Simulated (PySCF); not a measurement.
Positional isomers: quinoline boryl. Isolated molecules, 0 K electronic values unless said otherwise. One relaxed conformer stands for each flexible species; it need not be the lowest. Strings in code marks are SMILES.

The brightest of the four lowest singlets (TDA) from two functionals at the same geometries (B3LYP-D3(BJ)/def2-SVP), both in PySCF: PBE-D3(BJ)/def2-TZVP and B3LYP-D3(BJ)/def2-TZVP. B3LYP has the VWN-RPA correlation part, as in Gaussian. Excitations are Tamm–Dancoff values on a coarser integration grid. The basis has no diffuse functions, so Rydberg states are missing or too high.

```
species            PBE-D3(BJ)/def2-TZVP (eV)  B3LYP-D3(BJ)/def2-TZVP (eV)
-----------------  -------------------------  ---------------------------
`Bc1ccc2cccnc2c1`                       4.09                         4.38
`Bc1cccc2ncccc12`                       3.77                         4.23
`Bc1c2ccccc2ncc1`                       3.56                         3.91
`Bc1cnc2ccccc2c1`                       4.05                         4.34
```

Over these rows, drawn at random from the members with no instability flagged (it was tested for open shells, ions and some series alone), PBE minus B3LYP-D3(BJ): mean -0.35 eV, from -0.46 eV to -0.28 eV.
